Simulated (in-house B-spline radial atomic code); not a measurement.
Ionisation energies along the 27-electron series, configuration 1s2 2s2 2p6 3s2 3p6 3d3/2(4) 3d5/2(5), as differences of self-consistent energies. Dirac energy differences include first-order Breit, QED and recoil terms. NIST's values go from ground level to ground level; the uncertainty of those that are theory runs from under 0.1 % in few-electron ions to several per cent in heavy many-electron ones. Computed with a radial B-spline atomic code at the basis-set limit: Dirac-Hartree-Fock, jj configuration that fills j = l - 1/2 first, finite nuclei.

A number in brackets counts the electrons of a j subshell.

```tsv
ion	configuration after	ionisation energy (eV)	IE/(q+1)² (eV)	-ε less Coulomb ΔSCF (eV)	Breit and QED recoil part (eV)	tabulated value (eV)	tabulated kind	computed minus tabulated (eV)
Es72+	[Ar] 3d3/2(4) 3d5/2(4)	9145.4	1.7161	3.5416	-9.3039	9140	tabulated theory	5
Fm73+	[Ar] 3d3/2(4) 3d5/2(4)	9383.8	1.7136	3.5391	-9.6773	9370	tabulated theory	14
Md74+	[Ar] 3d3/2(4) 3d5/2(4)	?	?	?	?	?	tabulated theory	?
No75+	[Ar] 3d3/2(4) 3d5/2(4)	?	?	?	?	?	tabulated theory	?
Lr76+	[Ar] 3d3/2(4) 3d5/2(4)	10117.6	1.7065	3.5306	-10.857	10110	tabulated theory	8
Rf77+	[Ar] 3d3/2(4) 3d5/2(4)	10368.3	1.7042	3.5276	-11.27	10360	tabulated theory	8
Db78+	[Ar] 3d3/2(4) 3d5/2(4)	10622.2	1.702	3.5244	-11.693	10610	tabulated theory	12
Sg79+	[Ar] 3d3/2(4) 3d5/2(4)	10879.1	1.6999	3.521	-12.127	10870	tabulated theory	9
```

**Question.** Fill in the row of Md74+.

**Answer.** ionisation energy (eV): 9625.3; IE/(q+1)² (eV): 1.7112; -ε less Coulomb ΔSCF (eV): 3.5364; Breit and QED recoil part (eV): -10.06; tabulated value (eV): 9620; computed minus tabulated (eV): 5.

**Question.** Fill in the row of No75+.

**Answer.** ionisation energy (eV): 9869.9; IE/(q+1)² (eV): 1.7088; -ε less Coulomb ΔSCF (eV): 3.5336; Breit and QED recoil part (eV): -10.454; tabulated value (eV): 9860; computed minus tabulated (eV): 10.

Time and hardware: 16 timed runs behind this needed 0.23 to 0.73 s of wall time each (median 0.32 s), on one thread (processor not recorded).
